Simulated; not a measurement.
Program: an electronic-structure code. Geometries: PBE0-D4/def2-TZVP. ΔE: electronic, gas phase. CCSD(T)/CBS is the MP2 limit (def2-TZVPP, def2-QZVPP) plus CCSD(T) − MP2 in def2-TZVPP, frozen cores. Functionals use def2-TZVPP. B3LYP here is the variant with VWN-RPA as its local correlation; programs differ in this. Elements past krypton have def2 core potentials. For Sb outer-core shells are correlated without core-valence functions, which leaves a few kJ/mol of doubt a bond. Each species was taken in one conformer, which may not be the lowest.

`C=C([SiH3])BC` + `[CH3][SbH2]` → `CB[CH2][SbH2]` + `C=C[SiH3]`  (formal exchange of groups at a B–C bond)

```json
{"level": "PBE-D4", "ΔE (kJ/mol)": "-15.5", "difference from CCSD(T)/CBS": "0.3"}
{"level": "r2SCAN-D4", "ΔE (kJ/mol)": "-14.2", "difference from CCSD(T)/CBS": "1.6"}
{"level": "PBE0-D4", "ΔE (kJ/mol)": "-13.7", "difference from CCSD(T)/CBS": "2.1"}
{"level": "B3LYP-D4", "ΔE (kJ/mol)": "-10.5", "difference from CCSD(T)/CBS": "5.3"}
{"level": "ωB97X-V", "ΔE (kJ/mol)": "-9.3", "difference from CCSD(T)/CBS": "6.5"}
{"level": "ωB97M-V", "ΔE (kJ/mol)": "-12.1", "difference from CCSD(T)/CBS": "3.7"}
{"level": "B2PLYP", "ΔE (kJ/mol)": "-11.3", "difference from CCSD(T)/CBS": "4.5"}
{"level": "PBE", "ΔE (kJ/mol)": "-14.9", "difference from CCSD(T)/CBS": "0.9"}
{"level": "r2SCAN", "ΔE (kJ/mol)": "-14.3", "difference from CCSD(T)/CBS": "1.5"}
{"level": "PBE0", "ΔE (kJ/mol)": "-13.3", "difference from CCSD(T)/CBS": "2.5"}
{"level": "B3LYP", "ΔE (kJ/mol)": "-9.5", "difference from CCSD(T)/CBS": "6.3"}
{"level": "HF/def2-TZVPP", "ΔE (kJ/mol)": "0.0", "difference from CCSD(T)/CBS": "15.8"}
{"level": "MP2/def2-TZVPP", "ΔE (kJ/mol)": "-16.3", "difference from CCSD(T)/CBS": "-0.5"}
{"level": "SCS-MP2/def2-TZVPP", "ΔE (kJ/mol)": "-13.0", "difference from CCSD(T)/CBS": "2.8"}
{"level": "CCSD/def2-TZVPP", "ΔE (kJ/mol)": "-13.0", "difference from CCSD(T)/CBS": "2.8"}
{"level": "CCSD(T)/def2-TZVPP", "ΔE (kJ/mol)": "-14.6", "difference from CCSD(T)/CBS": "1.2"}
{"level": "HF/def2-QZVPP", "ΔE (kJ/mol)": "0.0", "difference from CCSD(T)/CBS": "15.8"}
{"level": "MP2/def2-QZVPP", "ΔE (kJ/mol)": "-17.1", "difference from CCSD(T)/CBS": "-1.3"}
{"level": "SCS-MP2/def2-QZVPP", "ΔE (kJ/mol)": "-13.5", "difference from CCSD(T)/CBS": "2.3"}
{"level": "HF/CBS(def2)", "ΔE (kJ/mol)": "-0.1", "difference from CCSD(T)/CBS": "15.7"}
{"level": "MP2/CBS(def2)", "ΔE (kJ/mol)": "-17.6", "difference from CCSD(T)/CBS": "-1.8"}
{"level": "CCSD/CBS(def2)", "ΔE (kJ/mol)": "-14.3", "difference from CCSD(T)/CBS": "1.5"}
{"level": "CCSD(T)/CBS", "ΔE (kJ/mol)": "-15.8", "difference from CCSD(T)/CBS": "0"}
```

Largest T1 diagnostic among the species: 0.013.

In def2-TZVPP, CCSD(T) changes the Hartree–Fock value by −14.6 kJ/mol (the triples alone add −1.6 kJ/mol) and MP2 changes it by −16.3 kJ/mol.

CCSD(T)/CBS has its own doubt, a few kJ/mol and more with outer-core shells, so smaller differences from it don't rank the levels.

Wall-clock times of runs on species here (7 to 14 atoms): PBE-D4/def2-TZVPP single point (4 runs), 1.3 to 5.5 s each on 2 to 4 threads; r2SCAN-D4/def2-TZVPP single point (4 runs), 2 to 9.5 s each on 2 to 4 threads; B97M-V/def2-TZVPP single point (2 runs), 3.4 to 4.8 s each on 2 threads; wB97M-V/def2-TZVPP single point (4 runs), 4.9 to 23 s each on 2 to 4 threads; PBE0-D4/def2-TZVP relaxation (4 runs), 7 to 48 s each on 2 to 4 threads; CCSD(T)/def2-TZVPP single point (4 runs), 18 s to 6 min each on 2 to 4 threads. They ran on Arm Neoverse N1 or Intel Xeon Platinum 8488C (where recorded). Some hosts were shared with other jobs. The program was a development build.
